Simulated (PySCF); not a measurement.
A GIAO shielding run with PySCF 2.14.0 with density-fitted response routines (density fitting, non-relativistic, gas phase) on `CS[Si](OC)(O)OC`, C₃H₁₀O₃SSi:

```
$ OMP_NUM_THREADS=1 python probes_run.py task.json out

{"job": {"kind": "nmr", "xc": "PBE0", "basis": "pcSseg-1"}, "charge": 0, "multiplicity": 1}
C     -1.714143    -1.911306    -1.176946
O     -1.532126    -0.699243    -0.490495
Si    -0.253024    -0.201745     0.367891
O     -0.035176    -0.904333     1.813356
O     -0.494008     1.365382     0.703450
C     -0.845745     2.384489    -0.196849
S      1.521464    -0.608677    -0.761781
C      2.788627    -0.118360     0.452102
H     -0.850524    -2.128172    -1.807499
H     -1.852236    -2.729604    -0.468128
H     -2.605664    -1.804966    -1.794716
H     -0.430342    -0.511951     2.588616
H     -1.723367     2.095944    -0.775113
H     -0.020359     2.590251    -0.881244
H     -1.065745     3.275358     0.391115
H      3.751945    -0.248156    -0.028472
H      2.709567    -0.758788     1.323554
H      2.642097     0.920193     0.729504
```

Hardware: 1 thread of an Arm Neoverse N1, shared host. The job also computes population analyses, field gradients.

Task: How large is the calculation?

Result: 82 electrons, 200 basis functions and 1086 auxiliary functions.

Task: How long does it take, and how much memory does it need?

Result: 66 s of wall time, with 14 SCF cycles and 4 response iterations; peak memory 0.91 GiB. Times on a shared host scatter by some tens of per cent.
